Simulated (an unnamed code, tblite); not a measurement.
Species of one formula, C2H9NSi (singlet), each relaxed with PBE-D4/def2-SVP in the unnamed code.

The xTB rows come from tblite. Correlated methods freeze 8 core orbitals.

Other spin states weren't relaxed.

A:

```xyz
13

C    -0.467    1.409    0.071
C    -1.019   -0.905    0.591
N    -0.160    0.007   -0.139
Si    1.429   -0.493   -0.676
H    -1.528    1.624   -0.193
H     0.171    2.049   -0.571
H    -0.321    1.742    1.130
H    -0.784   -1.957    0.329
H    -0.929   -0.807    1.703
H    -2.090   -0.728    0.335
H     1.874    0.469   -1.744
H     1.309   -1.891   -1.220
H     2.514   -0.518    0.385
```

B:

```csv
atom,x (Å),y (Å),z (Å)
C1,0.165,1.022,0.083
C2,0.638,0.671,1.498
N3,0.319,-0.043,-0.900
Si4,-0.855,-1.305,-1.172
H5,-0.380,-2.094,-2.362
H6,-1.082,-2.287,-0.039
H7,-2.188,-0.661,-1.453
H8,1.297,-0.276,-1.096
H9,0.701,1.932,-0.271
H10,-0.911,1.306,0.112
H11,0.081,-0.198,1.904
H12,0.498,1.525,2.194
H13,1.717,0.409,1.503
```

C:

```xyz
13

C     1.7497   -1.0729   -0.7811
C    -1.6415    1.3465    0.4455
N    -0.6215    0.6083   -0.2784
Si    0.3890   -0.6222    0.4439
H     0.9485   -0.0306    1.7136
H    -0.3283   -1.8992    0.8471
H     2.4337   -1.8272   -0.3418
H     2.3442   -0.1805   -1.0615
H     1.3232   -1.5116   -1.7068
H    -0.8439    0.4804   -1.2700
H    -2.6211    0.8168    0.5477
H    -1.2858    1.5630    1.4751
H    -1.8461    2.3293   -0.0334
```

Problem. Estimate their order by electronic energy at CCSD(T)/def2-TZVP, counted from the lowest.

Solution. C (0.00) < B (0.36) < A (0.69), in eV.

Problem. Do the other levels pick the same lowest one?

Solution. Not GFN1-xTB, GFN2-xTB. Energies above each level's lowest (eV):

```json
{"level": "GFN1-xTB", "A": "0.65", "B": "0.00", "C": "0.30"}
{"level": "GFN2-xTB", "A": "0.04", "B": "0.00", "C": "0.32"}
{"level": "HF/STO-3G", "A": "0.58", "B": "0.45", "C": "0.00"}
{"level": "HF/def2-TZVP", "A": "0.71", "B": "0.34", "C": "0.00"}
{"level": "PBE-D4/def2-SVP", "A": "0.59", "B": "0.30", "C": "0.00"}
{"level": "PBE-D4/def2-TZVP", "A": "0.71", "B": "0.39", "C": "0.00"}
{"level": "revPBE-D4/def2-TZVP", "A": "0.67", "B": "0.37", "C": "0.00"}
{"level": "r2SCAN-D4/def2-TZVP", "A": "0.75", "B": "0.41", "C": "0.00"}
{"level": "PBE0-D4/def2-SVP", "A": "0.62", "B": "0.32", "C": "0.00"}
{"level": "PBE0-D4/def2-TZVP", "A": "0.73", "B": "0.39", "C": "0.00"}
{"level": "r2SCAN0-D4/def2-TZVP", "A": "0.76", "B": "0.40", "C": "0.00"}
{"level": "ωB97X-V/def2-TZVP", "A": "0.70", "B": "0.37", "C": "0.00"}
{"level": "RPA@PBE/def2-TZVP", "A": "0.63", "B": "0.33", "C": "0.00"}
{"level": "MP2/def2-TZVP", "A": "0.71", "B": "0.38", "C": "0.00"}
{"level": "CCSD/def2-TZVP", "A": "0.70", "B": "0.36", "C": "0.00"}
{"level": "CCSD(T)/def2-TZVP", "A": "0.69", "B": "0.36", "C": "0.00"}
```
Point groups (tolerance 0.1 Å): A Cs, B not assigned, C not assigned. From def2-SVP to def2-TZVP the PBE0 values move by up to 0.10 eV, so results in the small set are rough.

Run times (inputs of 13 atoms) on Arm Neoverse V1: PBE0-D4/def2-SVP single point in the unnamed code (3 runs), 1.6 to 1.8 s each on 2 threads; PBE-D4/def2-TZVP single point in the unnamed code (3 runs), 3 to 3.1 s each on 2 threads; PBE0-D4/def2-TZVP single point in the unnamed code (3 runs), 3.1 to 3.2 s each on 2 threads; r2SCAN0-D4/def2-TZVP single point in the unnamed code (3 runs), 5 to 5.5 s each on 2 threads; CCSD(T)/def2-TZVP single point in the unnamed code (3 runs), 54 to 56 s each on 2 threads. The hosts were shared, so the times are rough. The unnamed code was a development build.
